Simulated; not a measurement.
Values are calculated unless marked as measured or tabulated.
Neutral mendelevium, configuration [Rn] 5f11.5 6d1.5 7s2 (fractional occupations, a model configuration). Code: a radial shooting solver on a logarithmic mesh with Libxc functionals. Model: Dirac Kohn-Sham, BLYP, spin-unpolarised, spherical densities, finite nucleus; open shells are shared between the two j in proportion to 2j + 1; Fermi nuclear charge, rms radius 5.89 fm (estimated from 0.836 A^(1/3) + 0.57 fm).

Normalised radial functions P(r) = r R(r) (large component), r in bohr:

```
   r/bohr * 6p3/2, o 5f5/2, + 6d5/2 (the largest magnitude, 1.08, reaches the edge; | marks zero, & curves that meet)
 0.002458                             &
 0.002885                             &
 0.003386                             &
 0.003973                             &
 0.004662                             &*
 0.005471                             &*
  0.00637                             &*
 0.007475                             &*
 0.008772                             & *
  0.01029                             & *
  0.01208                             & *
  0.01418                             &  *
  0.01664                             &  *
  0.01952                             &   *
  0.02291                             o+  *
  0.02688                             o+  *
  0.03155                             o+  *
  0.03702                             |&  *
  0.04345                             |o+*
  0.05099                             |&+
  0.05983                            *| o+
  0.07021                          *  |  &
   0.0824                        *    |  + o
  0.09669                       *     | +    o
   0.1135                        *    | +      o
   0.1332                          *  +          o
   0.1563                            +*            o
   0.1834                          +  |   *         o
   0.2152                         +   |      *      o
   0.2525                         +   |       *   o
   0.2963                          +  |     * o
   0.3478                            +* o
   0.4081                       &     | +
   0.4789               o  *          |    +
    0.562        o        *           |     +
   0.6595    o                *       |     +
    0.774  o                          *  +
   0.9083   o                         +        *
    1.057      o                  +   |                *
    1.241          o          +       |                     *
    1.456              o   +          |                      *
    1.709               +  o          |                    *
    2.005              +      o       |                *
    2.353              +         o    |           *
    2.762               +          o  |       *
    3.241                 +         o |   *
    3.803                  +         o| *
    4.463                    +        o*
    5.237                      +      &
    6.146                        +    &
    7.212                          +  &
    8.464                           + &
    9.932                            +&
    11.66                            +&
```

6p3/2: eigenvalue -26.311 eV, 4 radial nodes at r = 0.0554, 0.155, 0.349, 0.773 bohr, <r> = 1.62 bohr, 90 % of the charge inside 2.36 bohr. 5f5/2: eigenvalue -13.531 eV, 1 radial node at r = 0.360 bohr, <r> = 1.02 bohr, 90 % of the charge inside 1.61 bohr. 6d5/2: eigenvalue -1.624 eV, 3 radial nodes at r = 0.139, 0.362, 0.902 bohr, <r> = 3.18 bohr, 90 % of the charge inside 5.26 bohr.

Time and hardware: the run behind this needed 0.23 s of wall time on one thread of Intel Xeon Platinum 8375C. The host was shared, so the time is rough.
